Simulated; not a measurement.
Reactions of `[CH3][AlH][I]`.

Program: an electronic-structure code. Geometries: PBE0-D4/def2-TZVP. ΔE: electronic, gas phase. CBS: MP2 limit from def2 TZ/QZ plus the TZ coupled-cluster correction, frozen cores. def2 core potentials past Kr. For Ga, I outer-core shells are correlated without core-valence functions, which leaves a few kJ/mol of doubt a bond. Scalar relativity is left out up to krypton. Each species was taken in one conformer, which may not be the lowest.

Order these by ΔE at CCSD(T)/CBS, lowest first. (Estimate.)
A. `[CH3][AlH][I]` + `[NH2][Ga]([NH2])[OH]` → `C[O][Ga]([NH2])[NH2]` + `[AlH2][I]`
B. `[CH3][AlH][I]` + `C#COC[SiH3]` → `C#CO[CH2][AlH][CH3]` + `[SiH3]I`
C. `[CH3][AlH][I]` + `CCCCC(CC)CO` → `[CH3][Al]([I])[CH2]O` + `CCCCCCC`
D. `[CH3][AlH][I]` + `NC[SiH3]` → `[CH3][AlH][NH]C[SiH3]` + HI

C (-2.0 kcal/mol), B (+10.3 kcal/mol), D (+15.9 kcal/mol), A (+26.7 kcal/mol).

Largest T1 diagnostic: 0.013, for `C#COC[SiH3]`.

Wall times of runs on species here: PBE0-D4/def2-TZVP vibrational analysis (9 runs), 3.6 s to 8.5 min each. They ran on 2 to 4 threads of various Arm Neoverse and Intel Xeon processors (where recorded). Some shared hosts; development build.
